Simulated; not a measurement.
Co, 27 electrons, occupied as [Ar] 3d7 4s2.

Method: scalar-relativistic Kohn-Sham, AM05, spin-polarised, spherical densities, point nucleus; open shells are filled with parallel spins first; computed with a radial shooting solver on a logarithmic mesh with Libxc functionals.

Energy parts (eV):
| part | energy |
|---|---|
| total | -37851.343 |
| kinetic | 38326.944 |
| electron-nucleus | -90742.944 |
| Hartree | 16119.886 |
| exchange-correlation | -1555.229 |

Orbitals (lengths in bohr, moments of r in powers of bohr; <r^-3> diverges for s and p1/2; r(max) is where P^2 peaks):
\begin{tabular}{lrrrrr}
orbital & occ. & eigenvalue (eV) & <r> & r(max) & <r^-3> \\ \hline
1s up & 1 & -7577.662 & 0.05627 & 0.03683 & - \\
1s down & 1 & -7577.650 & 0.05627 & 0.03683 & - \\
2s up & 1 & -897.6989 & 0.2560 & 0.2135 & - \\
2s down & 1 & -896.0703 & 0.2557 & 0.2134 & - \\
2p up & 3 & -769.3648 & 0.2253 & 0.1721 & 547.5 \\
2p down & 3 & -768.1304 & 0.2250 & 0.1720 & 548.8 \\
3s up & 1 & -103.2581 & 0.7741 & 0.6689 & - \\
3s down & 1 & -100.0129 & 0.7762 & 0.6697 & - \\
3p up & 3 & -66.7356 & 0.8154 & 0.6780 & 69.66 \\
3p down & 3 & -63.5424 & 0.8194 & 0.6794 & 68.78 \\
3d up & 5 & -9.4446 & 1.047 & 0.6636 & 6.017 \\
3d down & 2 & -6.5596 & 1.113 & 0.6714 & 5.672 \\
4s up & 1 & -5.6842 & 2.829 & 2.275 & - \\
4s down & 1 & -5.1402 & 2.965 & 2.381 & - \\
\end{tabular}

The highest occupied level is 4s down at -5.140 eV. Spin moment in Bohr magnetons: 3.

Timing: the calculation behind this needed 0.24 s on one thread (processor not recorded).
